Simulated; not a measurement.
Neutral seaborgium inside a hard spherical wall (all orbitals vanish at R), configuration held at [Rn] 5f14 6d4 7s2 and not refilled when levels cross. Method: scalar-relativistic Kohn-Sham, r2SCAN, spin-polarised, spherical densities, finite nucleus; open shells are filled with parallel spins first (spin-orbit coupling, left out, can overturn this in heavy ions); meta-GGA in the generalised Kohn-Sham scheme; Fermi nuclear charge, rms radius 5.97 fm (estimated from 0.836 A^(1/3) + 0.57 fm); computed with a radial shooting solver on a logarithmic mesh with Libxc functionals. Eigenvalues in eV for spin up, with the zero of energy where the potential of the charges vanishes at infinity; a dash marks a level that is unbound or too diffuse for the functional's potential to be trusted. A positive occupied level is held by the wall or, in an anion where self-interaction has pushed it up, behind a barrier. The pressure on the wall is -dE/dV.

R (bohr)  E (hartree)  kinetic (hartree)    e(6p)    e(5f)   e(7s)   e(6d)  e(7p, empty)  e(7d, empty)  pressure (GPa)
free      -40459.5381          51261.593  -41.997  -30.084  -7.859  -4.674        -1.125             -               0
20        -40459.5381          51261.593  -41.997  -30.084  -7.859  -4.674        -1.124             -        < 0.0001
15        -40459.5381          51261.593  -41.997  -30.084  -7.859  -4.673        -1.119         1.584        < 0.0001
12        -40459.5381          51261.593  -41.994  -30.081  -7.857  -4.671        -1.090         2.352        0.000438
8         -40459.5346          51261.629  -41.809  -29.892  -7.716  -4.509        -0.575         5.697           0.164
6         -40459.4927          51261.932  -40.703  -28.731  -6.780  -3.534         1.546        12.087            3.80
4         -40458.8881          51264.929  -34.688  -22.044   1.021   2.641        15.641        38.840             134
3.5       -40458.1841          51268.044  -30.855  -17.586   8.265   7.397        27.520        57.330             394
2.5       -40451.8781          51294.761  -10.906    4.707  58.184  35.482        99.360        153.13            5730
1.5       -40371.2288          51590.965   145.58   123.70  440.70  245.54        559.74        678.10          276000

Cost: 10 timed runs behind this needed 0.33 to 0.54 s of wall time each (median 0.36 s), on one thread (processor not recorded).
